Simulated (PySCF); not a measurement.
**Checking a proposed structure**

A compound C3H10O2Si3 gives the data below (simulated from a calculation) and was assigned the structure `O=C[SiH2]C([SiH3])([SiH3])C=O`.

13C{1H} NMR (computed): δ 156.3 (CH), 114.5 (CH), 69.6 (C).

1H NMR (300 MHz, computed): δ 6.57 (d, 1H), 5.83 (d, 1H), 5.53 (m, 1H), 4.95 (m, 1H), 4.89 (s, 3H), 4.04 (s, 3H).

Theoretical values (PySCF): GIAO PBE0/pcSseg-1 shieldings, geometry from GFN2-xTB. No relativistic terms, no solvent, rapidly exchanging positions averaged, a single conformation.

Referencing at the same level of theory: TMS for 1H, 13C.

**Question.** Compare with the shifts computed for the proposed structure, pairing carbons in order of shift.

**Answer.** Numbering as in the mapped SMILES `[O:1]=[CH:2][SiH2:3][C:4]([SiH3:5])([SiH3:6])[CH:7]=[O:8]` (H(Xn): hydrogen on atom n).

| atom | computed for proposal | given list | difference |
| --- | --- | --- | --- |
| C2 | 242.7 | 156.3 | +86.4 |
| C7 | 206.8 | 114.5 | +92.3 |
| C4 | 28.2 | 69.6 | -41.4 |

The rms difference is 76.8 ppm and the largest +92.3 ppm at C7 (aldehyde carbonyl carbon). The proposal doesn't fit.

**Question.** Which isomer fits?

**Answer.** SMILES [SiH3]O[C@@]1([SiH3])C=CO[SiH2]1.

Carbon types of the structure: 1 × C, 2 × CH, leaving 8 H on heteroatoms. δC 156.3: alkene carbon bearing oxygen; an sp2 carbon further deshielded by the attached heteroatom. δC 114.5: β carbon of an enol-ether or enamine type C=C; the O or N lone pair pushes π density onto this β carbon and shields it. δC 69.6: allylic fully substituted sp3 carbon bonded to O and 2 Si; pulled downfield by the heteroatom. δH 5.83: hydrogen on a β carbon of an enol-ether or enamine type C=C; a vinylic proton, deshielded by the sp2 carbon and the C=C anisotropy.

The data come from this structure; uniqueness wasn't tested.

Shifts are as computed. Against solution values, carbons near 30 ppm lie about +3 ppm off and those near 130 ppm about +5 ppm. Of 1211 compounds with measured shifts, 218 miss one by over three times the rms of a fit or turn the order of signals round; such compounds aren't used in these exercises. No couplings were computed; multiplicities are counted from neighbouring protons, with m where these are inequivalent, close in shift, in a saturated or five-membered ring or joined by F or P, and br s for small geminal =CH2 splittings.

Cost: of two timed runs behind this (PBE0/pcSseg-1 NMR shielding; inputs of 18 atoms), the shorter needed 74 s of wall time and the longer 75 s, on one thread of Arm Neoverse N1. The hosts were shared with other jobs.
